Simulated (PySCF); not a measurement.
Point-charge models of 3,3,4,4,4-pentafluorobut-1-ene (`C=CC(F)(C(F)(F)F)F`) against its computed dipole.

Coordinates (PBE0-D3(BJ)/def2-SVP, Å) and charges (e) from the PBE0/pcSseg-1 density (PySCF):

```
atom       x       y       z  Mulliken      IAO  Hirshfeld  ESP-fitted
  C1  -1.929  -0.429   0.046   -0.1037  -0.2603    -0.0681     -0.3475
  C2  -0.835   0.074   0.610   -0.2806  -0.1938    -0.0774     -0.1413
  C3   0.293   0.650  -0.185   +0.4661  +0.5278    +0.1545     +0.3026
  F4   0.654   1.849   0.319   -0.2818  -0.2836    -0.0925     -0.1650
  F5  -0.043   0.822  -1.478   -0.2783  -0.2813    -0.0767     -0.1466
  C6   1.554  -0.240  -0.169   +0.8049  +0.7875    +0.2363     +0.3592
  F7   1.898  -0.517   1.087   -0.2599  -0.2741    -0.0820     -0.1393
  F8   2.569   0.368  -0.760   -0.2485  -0.2594    -0.0820     -0.1193
  F9   1.312  -1.381  -0.801   -0.2523  -0.2680    -0.0845     -0.1354
 H10  -2.736  -0.845   0.652   +0.1426  +0.1669    +0.0643     +0.1877
 H11  -2.050  -0.435  -1.040   +0.1448  +0.1675    +0.0529     +0.1928
 H12  -0.685   0.084   1.693   +0.1469  +0.1710    +0.0550     +0.1521
```

**Question.** What dipole does each set of charges give (1 e·Å = 4.803 D), and what does the density give?

**Answer.** The full density gives (-2.03, -0.92, 0.84) D, 2.38 D in size; dipole vectors point from the negative to the positive end.

```tsv
scheme	μx	μy	μz	size (D)	share of the full size (%)	angle to the full dipole (°)
Mulliken	-2.89	-1.90	1.07	3.62	152	9
IAO	-2.82	-1.38	1.45	3.46	145	5
Hirshfeld	-1.19	-0.53	0.41	1.37	57	3
ESP-fitted	-2.06	-0.92	0.83	2.40	101	1
```

**Question.** Which set comes closest?

**Answer.** Length of the difference vector: ESP-fitted 0.03 D, Hirshfeld 1.02 D, IAO 1.10 D, Mulliken 1.32 D. Closest: ESP-fitted. 

**Question.** What is left for the Hirshfeld atoms' own dipoles?

**Answer.** The shares of the density sum to the whole, so what Σ q r misses lies in dipoles about the nuclei. The atomic dipoles sum to (-2.03, -0.92, 0.84) − (-1.19, -0.53, 0.41) = (-0.84, -0.39, 0.43) D, 1.02 D in size.

**Question.** With the origin at the mean of the coordinates, (0.000, 0.000, -0.002) Å, which are the largest single terms, by size, of the IAO dipole along the direction of the full one?

**Answer.** C6 -4.88, F8 +3.24, H10 +2.32, C1 -2.28, F4 +1.58 D; all 12 atoms together +3.45 D. The single terms depend on the origin, their sum doesn't.

**Question.** Give the size of the full dipole in other units.

**Answer.** 2.38 D = 0.938 au = 0.496 e·Å = 7.95 × 10⁻³⁰ C·m.

Isolated species at its PBE0-D3(BJ)/def2-SVP geometry (one conformer only).

The values belong to the conformer `[CH2:1]=[CH:2][C:3]([F:4])([F:5])[C:6]([F:7])([F:8])[F:9]`: C1–C2–C3–F4 132°, C2–C3–C6–F7 -53°.

Timing: the PBE0/pcSseg-1 NMR shielding run behind this (12 atoms in its input) needed 17 s on one thread (processor not recorded).
